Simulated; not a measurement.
`C[CH]([SiH3])[SnH3]` and `C[CH](Cl)[SnH3]` differ in one atom or group.

PBE0-D4/def2-TZVP geometries, multiplicity 1.

Elements past krypton have def2 core potentials.

```
                                          property  `C[CH]([SiH3])[SnH3]`
size of the dipole moment (ωB97M-V/def2-TZVPP) / D                   0.92
    size of the dipole moment (PBE/def2-TZVPP) / D                   0.98
                HOMO energy (PBE0/def2-TZVPP) / eV                  -7.76
               HOMO energy (B3LYP/def2-TZVPP) / eV                  -7.57
             HOMO–LUMO gap (B3LYP/def2-TZVPP) / eV                   7.37
               LUMO energy (B3LYP/def2-TZVPP) / eV                  -0.20
```

What does the change do to each property? (Best estimate.)

The program gave:
```
                                          property  `C[CH](Cl)[SnH3]`  shift
size of the dipole moment (ωB97M-V/def2-TZVPP) / D               1.78   0.86
    size of the dipole moment (PBE/def2-TZVPP) / D               1.69   0.71
                HOMO energy (PBE0/def2-TZVPP) / eV              -7.52   0.24
               HOMO energy (B3LYP/def2-TZVPP) / eV              -7.32   0.25
             HOMO–LUMO gap (B3LYP/def2-TZVPP) / eV               6.96  -0.41
               LUMO energy (B3LYP/def2-TZVPP) / eV              -0.36  -0.16
```

With PBE0 the HOMO rises by 0.24 eV and the LUMO falls by 0.14 eV, so the gap narrows by about 0.38 eV. PBE moves the HOMO by 0.33 eV and ωB97M-V by 0.19 eV. Dipoles are sizes alone; their direction can turn.

B3LYP here is the variant with VWN-RPA as its local correlation; programs differ in this.

Positive LUMOs are unbound, so they and the gaps depend on the basis.

Wall-clock times of runs on species here (11 to 14 atoms): PBE0-D4/def2-TZVPP single point (2 runs), 3 to 3.1 s each on 2 to 4 threads, plus one NVIDIA H100 GPU for one of the runs; wB97M-V/def2-TZVPP single point (2 runs), 3.4 to 11 s each on 2 to 4 threads, plus one NVIDIA H100 GPU for one of the runs; PBE0-D4/def2-TZVP relaxation (2 runs), 22 to 27 s each on 2 to 4 threads, plus one NVIDIA H100 GPU for one of the runs. They ran on AMD EPYC 7R13 or Arm Neoverse V2. The hosts and some GPUs were shared with other jobs. The program was a development build.
